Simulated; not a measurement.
Consider the formal loss of a carbene: `C/C(Br)=C\F` → `F/C=C/Br` + `[CH2]` (triplet).

Gas-phase electronic energies from the program, PBE0-D4/def2-TZVP geometries. CBS: MP2 limit from def2 TZ/QZ plus the TZ coupled-cluster correction, frozen cores. This one scheme is used for every species. Double bonds are as drawn, so ΔE can hold a change between cis and trans. DFT in def2-TZVPP. B3LYP here is the variant with VWN-RPA as its local correlation; programs differ in this. HSE06 is defined as in plane-wave codes. Triplets are unrestricted, without spin–orbit coupling. For Br outer-core shells are correlated without core-valence functions, which leaves a few kJ/mol of doubt a bond. Scalar relativity is left out up to krypton.

`C/C(Br)=C\F`:

```xyz
9

C    -0.952    0.575   -0.313
C     0.016   -0.357    0.313
Br   -0.682   -1.596    1.557
C     1.319   -0.406    0.087
F     1.900    0.434   -0.778
H    -1.723    0.023   -0.856
H    -0.438    1.239   -1.009
H    -1.454    1.179    0.447
H     2.015   -1.092    0.552
```

`F/C=C/Br`:

Cartesian coordinates in Å:
```
F -1.527 -1.021 -0.125
C -0.702 0.023 -0.039
C 0.603 -0.153 0.028
Br 1.772 1.303 0.150
H -1.213 0.978 -0.031
H 1.067 -1.129 0.017
```

`[CH2]` (triplet):

Z-matrix (Å, degrees):
```
C
H 1 1.079
H 1 1.079 2 134.9
```

| level | ΔE (kJ/mol) | difference from CCSD(T)/CBS |
| --- | --- | --- |
| BLYP-D4 | 448.3 | -8.6 |
| B97M-V | 458.2 | 1.3 |
| HSE06-D4 | 454.8 | -2.1 |
| ωB97M-V | 458.2 | 1.3 |
| PBE | 456.0 | -0.9 |
| revPBE | 428.5 | -28.4 |
| PBE0 | 448.4 | -8.5 |
| B3LYP | 437.2 | -19.7 |
| r2SCAN0 | 429.0 | -27.9 |
| LC-ωPBE | 443.6 | -13.3 |
| HF/def2-SVP | 315.0 | -141.9 |
| HF/def2-TZVPP | 304.8 | -152.1 |
| MP2/def2-TZVPP | 461.1 | 4.2 |
| CCSD/def2-TZVPP | 433.0 | -23.9 |
| HF/def2-QZVPP | 304.6 | -152.3 |
| HF/CBS(def2) | 304.6 | -152.3 |
| CCSD(T)/CBS | 456.9 | 0 |

Largest T1 diagnostic among the species: 0.011.

Leaving LDA and LC-ωPBE aside and taking each functional with its dispersion term where it has one, the values, not all of them listed here, spread over 35.1 kJ/mol, from r2SCAN0-D4 to ωB97X-V. LDA lies +78.3 kJ/mol from PBE without D4. From PBE to PBE0 (25 % exact exchange), in def2-TZVPP and without D4, ΔE moves by −7.6 kJ/mol.

CCSD(T)/CBS has its own doubt, a few kJ/mol and more with outer-core shells, so smaller differences from it don't rank the levels.

Wall-clock times of runs on species here (3 to 9 atoms): BLYP-D4/def2-TZVPP single point (3 runs), 0.45 to 2.4 s each on 2 to 4 threads; PBE0-D4/def2-TZVPP single point (3 runs), 0.5 to 3.6 s each on 2 to 4 threads; CCSD(T)/def2-QZVPP single point, 5.5 s on 2 threads; B97M-V/def2-TZVPP single point (3 runs), 1.1 to 11 s each on 2 to 4 threads; PBE0-D4/def2-TZVP relaxation (3 runs), 2.4 to 26 s each on 2 to 4 threads; PBE0-D4/def2-TZVP vibrational analysis (3 runs), 1.9 s to 2.5 min each on 2 to 4 threads. They ran on AMD EPYC 7R13 or Arm Neoverse V1 (where recorded). Some hosts were shared, and the program was a development build.
